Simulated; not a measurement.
`N#[C][AlH][OH]`. The species carries charge 0 and has multiplicity 1.

Cartesian coordinates in Å:
```
N 0.264 0.614 2.706
C 0.222 0.292 1.600
Al 0.217 -0.308 -0.234
O -0.865 0.517 -1.219
H 1.163 -1.469 -0.702
H -1.001 0.354 -2.151
```

Question: What are the harmonic wavenumbers in cm⁻¹ at PBE0-D4/def2-TZVP (finite differences of forces, unscaled)? (Best estimate.)

Answer: Computed: 140, 207, 316, 379, 497, 542, 576, 681, 898, 1996, 2319, 3969.

Question: Is this a minimum?

Answer: Yes, all 12 modes are real.

Question: Give the ideal-gas thermochemistry at 298.15 K and 1 bar (rigid rotor, harmonic oscillator; point group Cs, symmetry number 1).

Answer: Zero-point energy 74.9 kJ/mol; H(298) − E = 91.9 kJ/mol; entropy 305.8 J/(mol·K), of which translation 162.0, rotation 104.2, vibration 39.5; G(298) − E = 0.8 kJ/mol.

Wall times of runs on this molecule (6 atoms): PBE0-D4/def2-TZVP relaxation, 34 s; PBE0-D4/def2-TZVP vibrational analysis, 2.2 min. They ran on 2 threads of Intel Xeon at 2.5 GHz. The hosts were shared, so the times are rough. The program was a development build.
